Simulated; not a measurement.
Nudged elastic band run: C$_{3}$H$_{13}$AlSi

Input file:

```yaml
crystal:
  periodic: [false, false, false]
  atoms:
    - { symbol: Al, position_ang: [0.089407, -0.367149, 0.144942] }
    - { symbol: H, position_ang: [-0.011752, -1.142922, 1.558365] }
    - { symbol: C, position_ang: [1.817308, -0.187902, -0.754606] }
    - { symbol: H, position_ang: [2.128789, -1.158666, -1.189712] }
    - { symbol: H, position_ang: [1.781387, 0.538059, -1.58947] }
    - { symbol: H, position_ang: [2.62873, 0.116921, -0.067252] }
    - { symbol: C, position_ang: [-1.564498, 0.010287, -0.864643] }
    - { symbol: H, position_ang: [-2.148675, -0.935508, -0.861145] }
    - { symbol: H, position_ang: [-2.224212, 0.72601, -0.327518] }
    - { symbol: C, position_ang: [-1.325139, 0.470271, -2.294648] }
    - { symbol: H, position_ang: [-2.264373, 0.633768, -2.86059] }
    - { symbol: H, position_ang: [-0.760357, 1.425058, -2.332537] }
    - { symbol: H, position_ang: [-0.724738, -0.263539, -2.86713] }
    - { symbol: Si, position_ang: [-0.183358, 2.563101, 0.781663] }
    - { symbol: H, position_ang: [0.737742, 3.564266, 1.409039] }
    - { symbol: H, position_ang: [-0.00593, 2.538267, -0.703894] }
    - { symbol: H, position_ang: [-1.6067, 2.819214, 1.162487] }
    - { symbol: H, position_ang: [0.204469, 1.220664, 1.38805] }
basis:
  gaussian: { orbitals: "6-31G*" }
hamiltonian:
  xc: lda
neb:
  order_check: false
  images: 7
  f_tol: 0.03
  max_iterations: 60
  initial_path: linear
  final_atoms:
    - { symbol: Al, position_ang: [0.08238642, 0.71960267, -0.30463848] }
    - { symbol: H, position_ang: [-0.09875004, -0.5610714, 1.4607918] }
    - { symbol: C, position_ang: [1.80640634, -0.07709049, -0.77398528] }
    - { symbol: H, position_ang: [1.73308995, -1.16570292, -0.95638271] }
    - { symbol: H, position_ang: [2.19263584, 0.37812411, -1.70687908] }
    - { symbol: H, position_ang: [2.58004123, 0.09024252, -0.00206285] }
    - { symbol: C, position_ang: [-1.57614813, -0.04279594, -1.03253729] }
    - { symbol: H, position_ang: [-1.63686311, -1.11859357, -0.76692941] }
    - { symbol: H, position_ang: [-2.47200711, 0.4325664, -0.58784717] }
    - { symbol: C, position_ang: [-1.59578946, 0.10828747, -2.55180918] }
    - { symbol: H, position_ang: [-2.4890693, -0.35596477, -3.01524643] }
    - { symbol: H, position_ang: [-1.59711224, 1.17139605, -2.86345608] }
    - { symbol: H, position_ang: [-0.7122708, -0.36267495, -3.02657959] }
    - { symbol: Si, position_ang: [0.0882809, 2.89864626, 0.82447179] }
    - { symbol: H, position_ang: [0.94954768, 2.91942732, 2.06607231] }
    - { symbol: H, position_ang: [0.64087053, 3.9943871, -0.05418749] }
    - { symbol: H, position_ang: [-1.27025276, 3.37809211, 1.27155054] }
    - { symbol: H, position_ang: [-0.05689594, 0.16332204, 1.75105561] }
```

Launched with:

```bash
$ dft run input.yaml --threads 2 --pin off --max-ram 3072MiB --backend cpu --events-out ev --progress --plain --runs-dir out
```

Output, in part (warnings, iteration lines, the closing report on the highest movable image, with atoms numbered from 0):

```
NEB end point (image 0): max|allowed force component| = 1.966e-2 eV/Å (the criterion of neb.relax_end_points is 1.000e-2)
NEB end point (image 8): max|allowed force component| = 1.949e-2 eV/Å (the criterion of neb.relax_end_points is 1.000e-2)
NEB iter   1: max|band force component| = 3.540e0 eV/Å  barrier→ = 1.9885 eV  barrier← = 1.7960 eV  Δτ_max = 0.2000 Å  (266 SCF iters)
NEB iter   2: max|band force component| = 2.320e0 eV/Å  barrier→ = 0.9626 eV  barrier← = 0.7701 eV  Δτ_max = 0.2000 Å  (198 SCF iters)
NEB iter   3: max|band force component| = 4.129e0 eV/Å  barrier→ = 0.7173 eV  barrier← = 0.5248 eV  Δτ_max = 0.0999 Å  (197 SCF iters)
NEB iter   4: max|band force component| = 5.907e-1 eV/Å  barrier→ = 0.6914 eV  barrier← = 0.4989 eV  Δτ_max = 0.0719 Å  (198 SCF iters)
NEB iter   5: max|band force component| = 7.506e-1 eV/Å  barrier→ = 0.6215 eV  barrier← = 0.4290 eV  CI = image 4  Δτ_max = 0.1960 Å  (196 SCF iters)
NEB iter   6: max|band force component| = 3.188e-1 eV/Å  barrier→ = 0.7938 eV  barrier← = 0.6013 eV  CI = image 4  Δτ_max = 0.0675 Å  (195 SCF iters)
NEB iter   7: max|band force component| = 2.378e-1 eV/Å  barrier→ = 0.7881 eV  barrier← = 0.5956 eV  CI = image 4  Δτ_max = 0.0549 Å  (198 SCF iters)
NEB iter   8: max|band force component| = 1.035e-1 eV/Å  barrier→ = 0.7778 eV  barrier← = 0.5853 eV  CI = image 4  Δτ_max = 0.0663 Å  (198 SCF iters)
NEB iter   9: max|band force component| = 1.180e-1 eV/Å  barrier→ = 0.7736 eV  barrier← = 0.5811 eV  CI = image 4  Δτ_max = 0.0331 Å  (197 SCF iters)
NEB iter  10: max|band force component| = 6.838e-2 eV/Å  barrier→ = 0.7714 eV  barrier← = 0.5789 eV  CI = image 4  Δτ_max = 0.0664 Å  (197 SCF iters)
NEB iter  11: max|band force component| = 6.288e-2 eV/Å  barrier→ = 0.7674 eV  barrier← = 0.5749 eV  CI = image 4  Δτ_max = 0.0664 Å  (193 SCF iters)
NEB iter  12: max|band force component| = 7.357e-2 eV/Å  barrier→ = 0.7635 eV  barrier← = 0.5710 eV  CI = image 4  Δτ_max = 0.0331 Å  (194 SCF iters)
NEB iter  13: max|band force component| = 4.983e-2 eV/Å  barrier→ = 0.7618 eV  barrier← = 0.5692 eV  CI = image 4  Δτ_max = 0.0331 Å  (183 SCF iters)
NEB iter  14: max|band force component| = 4.333e-2 eV/Å  barrier→ = 0.7600 eV  barrier← = 0.5674 eV  CI = image 4  Δτ_max = 0.0663 Å  (182 SCF iters)
NEB iter  15: max|band force component| = 3.349e-2 eV/Å  barrier→ = 0.7569 eV  barrier← = 0.5644 eV  CI = image 4  Δτ_max = 0.0664 Å  (197 SCF iters)
NEB iter  16: max|band force component| = 3.052e-2 eV/Å  barrier→ = 0.7543 eV  barrier← = 0.5618 eV  CI = image 4  Δτ_max = 0.0659 Å  (196 SCF iters)
NEB iter  17: max|band force component| = 3.087e-2 eV/Å  barrier→ = 0.7527 eV  barrier← = 0.5601 eV  CI = image 4  Δτ_max = 0.0331 Å  (199 SCF iters)
NEB iter  18: max|band force component| = 2.663e-2 eV/Å  barrier→ = 0.7518 eV  barrier← = 0.5592 eV  CI = image 4  Δτ_max = 0.0318 Å  (182 SCF iters)
NEB iter  19: max|band force component| = 2.779e-2 eV/Å  barrier→ = 0.7513 eV  barrier← = 0.5588 eV  CI = image 4  Δτ_max = 0.0000 Å  (227 SCF iters)
Total energy: -17701.90918329 eV, -650.5331637010 hartree
Atom 0 at     0.148280     0.066783    -0.060761 Å, force     0.001625    -0.004074    -0.003199 eV/Å
Atom 1 at    -0.007977    -0.129235     1.658324 Å, force     0.000813     0.001090     0.002459 eV/Å
Atom 2 at     2.006775    -0.249115    -0.554707 Å, force     0.008032     0.006536    -0.000405 eV/Å
Atom 3 at     2.224741    -1.328491    -0.649552 Å, force    -0.004115    -0.002620     0.000871 eV/Å
Atom 4 at     2.254605     0.228021    -1.520166 Å, force     0.000861    -0.002783     0.001453 eV/Å
Atom 5 at     2.690750     0.164555     0.208612 Å, force    -0.003253    -0.000828     0.000222 eV/Å
Atom 6 at    -1.597556    -0.242074    -0.896756 Å, force     0.013567     0.014465    -0.007220 eV/Å
Atom 7 at    -1.774366    -1.333820    -0.970010 Å, force     0.000117    -0.001450    -0.007674 eV/Å
Atom 8 at    -2.378571     0.139462    -0.208647 Å, force    -0.002467     0.001370    -0.006025 eV/Å
Atom 9 at    -1.718550     0.411010    -2.268087 Å, force    -0.018989    -0.011885     0.005385 eV/Å
Atom 10 at    -2.711011     0.238372    -2.729476 Å, force    -0.000182    -0.001094     0.001718 eV/Å
Atom 11 at    -1.572035     1.507585    -2.218280 Å, force     0.000857    -0.002583     0.005025 eV/Å
Atom 12 at    -0.965611     0.022448    -2.981014 Å, force     0.002687     0.001428     0.005678 eV/Å
Atom 13 at     0.013794     2.610196     0.439000 Å, force     0.010355     0.001869    -0.003145 eV/Å
Atom 14 at     1.169529     3.309683     1.099927 Å, force    -0.000554     0.002365    -0.001405 eV/Å
Atom 15 at     0.038826     3.012613    -1.018450 Å, force    -0.000764     0.000464     0.002958 eV/Å
Atom 16 at    -1.260821     3.174188     1.005572 Å, force    -0.000651    -0.002165     0.002212 eV/Å
Atom 17 at     0.007298     0.968018     1.395870 Å, force    -0.007940    -0.000105     0.001090 eV/Å
Dipole moment:     0.015526    -0.176821    -0.060943 e Å
```

It converged. The band force fell under the threshold earlier too, but the program's further tests of the path sent the band on. A structure lower than the last end lies on the path between it and the top, so the climb from that side starts below the end, which may itself be a saddle point or a shallow side well. Another band between the same ends (7 images) ends at a top of the same energy, where a vibrational analysis finds 1 clearly imaginary mode. The orbitals stay closed-shell, which can raise the energy where a bond breaks towards radicals; this wasn't checked here.

Final band (atoms are numbered from 1 in the order of the input):

```json
{"image": "0", "path coordinate (Å)": "0.00", "energy (kcal/mol)": "0.0", "Al1–H2 (Å)": "1.62", "Si14–H18 (Å)": "1.52", "Al1–Si14 (Å)": "3.01"}
{"image": "1", "path coordinate (Å)": "0.72", "energy (kcal/mol)": "0.2", "Al1–H2 (Å)": "1.62", "Si14–H18 (Å)": "1.52", "Al1–Si14 (Å)": "3.02"}
{"image": "2", "path coordinate (Å)": "1.44", "energy (kcal/mol)": "0.6", "Al1–H2 (Å)": "1.62", "Si14–H18 (Å)": "1.52", "Al1–Si14 (Å)": "3.04"}
{"image": "3", "path coordinate (Å)": "2.16", "energy (kcal/mol)": "3.7", "Al1–H2 (Å)": "1.62", "Si14–H18 (Å)": "1.54", "Al1–Si14 (Å)": "2.93"}
{"image": "4", "path coordinate (Å)": "2.89", "energy (kcal/mol)": "17.3", "Al1–H2 (Å)": "1.74", "Si14–H18 (Å)": "1.90", "Al1–Si14 (Å)": "2.60"}
{"image": "5", "path coordinate (Å)": "3.75", "energy (kcal/mol)": "6.0", "Al1–H2 (Å)": "2.10", "Si14–H18 (Å)": "2.62", "Al1–Si14 (Å)": "2.44"}
{"image": "6", "path coordinate (Å)": "4.60", "energy (kcal/mol)": "4.3", "Al1–H2 (Å)": "2.18", "Si14–H18 (Å)": "2.93", "Al1–Si14 (Å)": "2.45"}
{"image": "7", "path coordinate (Å)": "5.46", "energy (kcal/mol)": "4.3", "Al1–H2 (Å)": "2.18", "Si14–H18 (Å)": "2.91", "Al1–Si14 (Å)": "2.45"}
{"image": "8", "path coordinate (Å)": "6.32", "energy (kcal/mol)": "4.4", "Al1–H2 (Å)": "2.19", "Si14–H18 (Å)": "2.89", "Al1–Si14 (Å)": "2.45"}
```

The run took 8.5 min on 2 threads of Intel(R) Xeon(R) Processor @ 2.50GHz (Skylake/Cascade Lake) (shared host), peak memory 0.18 GiB.
